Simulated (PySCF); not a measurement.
## [RuCp(CO)3]+: computed shieldings and shifts

[RuCp(CO)3]+, [C8H5O3Ru]+, point group C1.

Geometry:
```json
{"atom": "Ru1", "x (Å)": "-0.015", "y (Å)": "0.025", "z (Å)": "-0.628"}
{"atom": "C2", "x (Å)": "-1.184", "y (Å)": "-0.161", "z (Å)": "1.262"}
{"atom": "C3", "x (Å)": "-0.446", "y (Å)": "1.063", "z (Å)": "1.313"}
{"atom": "C4", "x (Å)": "0.941", "y (Å)": "0.757", "z (Å)": "1.254"}
{"atom": "C5", "x (Å)": "1.071", "y (Å)": "-0.675", "z (Å)": "1.199"}
{"atom": "C6", "x (Å)": "-0.233", "y (Å)": "-1.233", "z (Å)": "1.215"}
{"atom": "H7", "x (Å)": "-2.267", "y (Å)": "-0.262", "z (Å)": "1.322"}
{"atom": "H8", "x (Å)": "-0.875", "y (Å)": "2.063", "z (Å)": "1.376"}
{"atom": "H9", "x (Å)": "1.759", "y (Å)": "1.476", "z (Å)": "1.295"}
{"atom": "H10", "x (Å)": "2.006", "y (Å)": "-1.235", "z (Å)": "1.180"}
{"atom": "H11", "x (Å)": "-0.472", "y (Å)": "-2.297", "z (Å)": "1.194"}
{"atom": "C12", "x (Å)": "1.548", "y (Å)": "0.110", "z (Å)": "-1.732"}
{"atom": "O13", "x (Å)": "2.500", "y (Å)": "0.166", "z (Å)": "-2.342"}
{"atom": "C14", "x (Å)": "-0.866", "y (Å)": "1.415", "z (Å)": "-1.625"}
{"atom": "O15", "x (Å)": "-1.381", "y (Å)": "2.263", "z (Å)": "-2.170"}
{"atom": "C16", "x (Å)": "-0.813", "y (Å)": "-1.324", "z (Å)": "-1.725"}
{"atom": "O17", "x (Å)": "-1.300", "y (Å)": "-2.152", "z (Å)": "-2.326"}
```

Total charge +1.

GIAO calculations in PySCF 2.14.0 with density-fitted response routines on the PBE0-D3(BJ)/def2-SVP structure: isolated species, scalar relativity only through the core potential, equivalent atoms averaged; basis pcSseg-1 (def2-TZVP on Ru).

Q: Give the isotropic shieldings (ppm) with PBE0, wB97X-D.

A: 
```tsv
atoms	environment	PBE0	wB97X-D
O13/O15/O17	oxygen bonded to C	-110.8	-114.0
C12/C14/C16	carbon bonded to O, Ru	-28.1	-30.3
C2/C3/C4/C5/C6	carbon bonded to 2 C, Ru, H	88.8	89.3
H7/H8/H9/H10/H11	hydrogen on a carbon bonded to 2 C, Ru	25.50	25.66
HOMO–LUMO gap (eV)	–	6.67	10.19
```

Q: And the chemical shifts, against references computed in the same way?

A: 
| atoms | nucleus, reference | PBE0 | wB97X-D |
| --- | --- | --- | --- |
| O13/O15/O17 | 17O, H2O | 445.4 | 447.1 |
| C12/C14/C16 | 13C, TMS | 212.5 | 214.8 |
| C2/C3/C4/C5/C6 | 13C, TMS | 95.6 | 95.3 |
| H7/H8/H9/H10/H11 | 1H, TMS | 5.77 | 5.72 |

Q: Which part of the shielding of O13/O15/O17 depends on the functional?

A: Diamagnetic: PBE0 399, wB97X-D 399 ppm; paramagnetic: PBE0 -510, wB97X-D -513 ppm. The diamagnetic part, set mainly by inner electrons, hardly moves; the paramagnetic part goes with low-lying magnetically allowed excitations and carries the spread.

Ru is described by an effective core potential, so it has no shielding of its own here; spin–orbit effects on the atoms bonded to it, which can be large, are absent, and the values of these neighbours are rough. The averaged C atoms aren't alike in the static structure (σ from 79 to 99 ppm); the average presumes fast exchange among these sites. Unscaled 17O shifts of doubly bonded oxygen tend to come out too high, by tens of ppm or more. Experimental scales use liquid or dissolved standards, which lie at an offset from isolated H2O (liquid H2O: subtract about 36 ppm).

Wall-clock times with 17 atoms in the input: PBE0/pcSseg-1 Ru:def2-TZVP NMR shielding, 3.1 min; wB97X-D/pcSseg-1 Ru:def2-TZVP NMR shielding, 3.3 min. They ran on one thread of AMD EPYC. The times give a sense of scale, and aren't a controlled comparison. The hosts were shared with other jobs, which can slow a run.
